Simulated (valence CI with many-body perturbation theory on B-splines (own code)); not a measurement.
# Og35+: one-electron terms

Computed by valence CI with perturbative core correlation (CI+MBPT): five valence electrons over a frozen Dirac-Fock core [Xe] 4f14 5d10, radial functions for each j: 7 s, 7 p, 7 d, 7 f, 4 g, 2 h, with the one-electron correlation potential Σ1 (screened to all orders), the two-electron term Σ2, the three-electron term Σ3, Breit, model QED; selected single and double excitations, second order for the rest, scaled by the run's own slope (own B-spline code, finite nucleus).

The last digits are not significant, and no measured levels were compared; by estimate large intervals hold to a few tenths of a per cent, small ones and those within an open d or f shell to about a per cent. Core correlation moves these levels by up to 20000 cm⁻¹, and in measured spectra 5 to 20 % of such shifts remained as error; rates that hang on mixing are uncertain with them. Among the levels kept, up to 370 cm⁻¹ of a level comes from second order outside the variational space, and about a tenth of that is noise between levels of different J, which matters for small intervals. The start configuration was taken from a lighter ion of the sequence.

These are the spectroscopic orbitals of the CI (the correlating ones are not listed), shaped by the core and the other valence electrons. h is the expectation value of the core's Dirac-Fock operator, without the valence repulsion; Σ1 is computed up to l = 3 at one energy for each symmetry, that of its lowest orbital but kept below the first core excitation, so for empty shells it is not the orbital's own correlation shift; Breit and QED include the response of the core.

```
Orbital  h (hartree)  Σ1 (cm⁻¹)  Breit (cm⁻¹)  QED (cm⁻¹)  ⟨r⟩ (bohr)
  6s1/2      -45.008     -28859         10756        7401      0.7025
  7s1/2      -29.016      -9651          5386        3702       1.091
  8s1/2      -20.363      -4742          3029        2123       1.562
  6p1/2      -42.755     -31139         16263        1735      0.7194
  7p1/2      -27.814     -10254          8305         890       1.118
  8p1/2      -19.641      -5052          4633         519       1.599
  6p3/2      -37.516     -22018          5345        1679      0.8283
  7p3/2      -25.089      -8474          2974         939       1.244
  8p3/2      -18.015      -4371          2207         567       1.748
  6d3/2       -34.13     -17903          4499        -280      0.8681
  7d3/2      -23.184      -7652          2565        -150       1.306
  8d3/2       -16.84      -4172          1596       -90.6       1.829
  6d5/2      -33.297     -16119          2836       -21.8      0.8926
  7d5/2      -22.726      -7100          1644        -6.4       1.334
  8d5/2      -16.558      -3923          1068        -2.1       1.862
  5f5/2      -46.502     -26565          2695       -1217      0.5295
  6f5/2       -29.17     -13583          1391        -450      0.9435
  5f7/2      -45.998     -24974           413        -843      0.5380
  6f7/2      -28.929     -13376           457        -300      0.9528
  5g7/2      -36.879                    -1282        -619      0.5590
  5g9/2      -36.789                    -2267        -515      0.5624
```

Among the shells of the start configuration 5f3 6s2, Σ1 is largest in size for 6s1/2, where it is 0.29 % of h.

Lowest root of each symmetry, sizes in configuration state functions:

```
   J  Parity  Roots  Reference  Variational  Second order  Change by selected CI (cm⁻¹)  Change by second order (cm⁻¹)
 1/2    even      3         13        27626        538559                        -17589                            -26
 3/2    even      3         24        28727       1032729                        -15048                            -43
 5/2    even      3         30        29172       1224295                        -15531                            -80
 7/2    even      3         32        29241       1238843                        -12079                            -76
 9/2    even      3         33        28647       1330750                        -13731                            -81
11/2    even      2         27        27095       1199119                        -11466                           -173
13/2    even      1         20        27706       1044373                        -11720                           -138
15/2    even      1         14        28114        995004                        -11955                            -76
 1/2     odd      3         49        23370        367334                        -11747                            -17
 3/2     odd      5         94        23908        654994                        -11565                            -62
 5/2     odd      8        121        24157       1045597                        -12390                            -64
 7/2     odd      7        132        22744       1064425                        -10972                           -148
 9/2     odd      7        128        23418       1178497                        -11479                           -207
11/2     odd      6        111        23311       1276280                        -11485                           -174
13/2     odd      5         84        22895       1169598                        -11251                           -161
15/2     odd      5         62        23371       1064884                        -10793                           -107
17/2     odd      3         37        22723        810251                         -9798                            -46
19/2     odd      2         20        23398        681619                         -9849                            -26
21/2     odd      2          9        18652        496437                         -9605                            -13
```

Cost: the run behind this needed 22 min of wall time on one thread of Intel Xeon at 2.3 GHz. The host was shared with other jobs, which can slow a run.
